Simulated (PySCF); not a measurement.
# Dipole moment and polarisability of `FC1=CP(P)CC1`

C₄H₇FP₂.
Cartesian coordinates in Å at the GFN2-xTB level; atoms count from 1:
```
atom  x, y, z in Å
F1    -1.7887    2.1745    0.4538
C2    -0.9760    1.1813    0.0550
C3     0.1612    1.3770   -0.5984
P4     0.9947   -0.1890   -0.9965
P5     2.0867   -0.3992    0.8854
C6    -0.5538   -1.1251   -0.5050
C7    -1.3758   -0.2151    0.4058
H8     0.5484    2.3385   -0.8879
H9     3.0610    0.5112    0.4814
H10    2.8246   -1.4807    0.4054
H11   -0.2997   -2.0753   -0.0332
H12   -1.1012   -1.3426   -1.4260
H13   -2.4502   -0.3602    0.2791
H14   -1.1320   -0.3957    1.4588
```

Level: B3LYP/def2-SVPD (PySCF), static field, nuclei fixed, core orbitals frozen in the response. The polarisability tensor in these axes (au):

```
x   113.84  -5.86   3.71
y    -5.86  89.19  -1.94
z     3.71  -1.94  89.40
```

Task: Diagonalise the tensor; give its mean and Δα, where Δα² is half the sum of the squared differences of the eigenvalues.

Result: Principal values 87.17, 89.47 and 115.78 au; mean 97.47 au = 14.44 Å³ = 16.07 × 10⁻⁴⁰ C²·m²/J; Δα = 27.54 au (28 % of the mean).

Task: What is the dipole moment, and where does it point?

Result: (-0.22, -1.21, -0.10) D, 1.23 D in size, pointing from the negative to the positive side. Measured along this direction, the outermost atoms are H8 at the negative end and H11 at the positive end.

Task: Find the Langevin capture rate constant for O2+ (31.990 u) meeting this molecule (136.001 u), k = 2.342 × 10⁻⁹ cm³/s × √(α in Å³ / reduced mass in u).

Result: The reduced mass is 25.90 u, so k = 1.75 × 10⁻⁹ cm³/s. The formula leaves out the permanent dipole, which adds to the capture rate.

Task: Along which axes do the principal values lie, and how far do the nuclei extend along each?

Result: Largest value along (0.96, -0.22, 0.15), where the nuclei span 5.35 Å; middle along (-0.25, -0.51, 0.83), 3.74 Å; least along (0.11, 0.83, 0.54), 3.88 Å. 

Task: In a dilute gas of rigid molecules at 350 K, how does the orientational term μ²/3kT compare with the electronic polarisability?

Result: In Gaussian units μ²/3kT = 10.52 Å³ against 14.44 Å³, a ratio of 0.73; the Debye molar polarisation (4π/3)N_A(α + μ²/3kT) is 63.0 cm³/mol, leaving out the vibrational part.

Task: Sum over states: ᾱ = Σ f/ω², ω in Eh. What share falls to these 8 lowest TDDFT singlets (eV, f)? 4.71, 0.0734; 5.31, 0.0489; 5.43, 0.0299; 5.73, 0.0267; 6.11, 0.0672; 6.17, 0.0407; 6.42, 0.0435; 6.55, 0.0410.

Result: They add up to 8.70 au, 8.9 % of the 97.47 au; the largest single term is 2.45 au, from the state at 4.71 eV. Terms in order: 2.45, 1.28, 0.75, 0.60, 1.33, 0.79, 0.78, 0.71 au. Higher excitations give the rest. The strengths listed sum to 0.371.

The structure is a single GFN2-xTB conformer in the gas phase; no vibrational or solvent corrections.

These values come from a run that also computed excited states. Cost: about 80 s of CPU time on one thread; the machine was shared, so the figure is rough.
